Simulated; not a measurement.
Values are calculated unless marked as measured or tabulated.
Po54+, 30 electrons, occupied as [Ar] 3d10 4s2 (the NIST ground configuration). Level of theory: scalar-relativistic Kohn-Sham, PBE, spin-polarised, spherical densities, finite nucleus; Fermi nuclear charge, rms radius 5.5628 fm (a radial shooting solver on a logarithmic mesh with Libxc functionals). Some entries of the table are withheld. Estimate them.

| orbital | occ. | eigenvalue (eV) | <1/r> (bohr^-1) |
|---|---|---|---|
| 1s | 2 | -96300.28 | 105.2 |
| 2s | 2 | -19858.84 | 24.78 |
| 2p | 6 | -17398.77 | 21.59 |
| 3s | 2 | (1) | 9.359 |
| 3p | 6 | -6255.737 | 8.448 |
| 3d | 10 | -5586.068 | (2) |
| 4s | 2 | -3436.101 | 4.630 |

Answer. 
(1) 3s eigenvalue (eV): -6962.964
(2) 3d <1/r> (bohr^-1): 7.912

Timing: the run behind this took 0.16 s of wall time on one thread (processor not recorded).
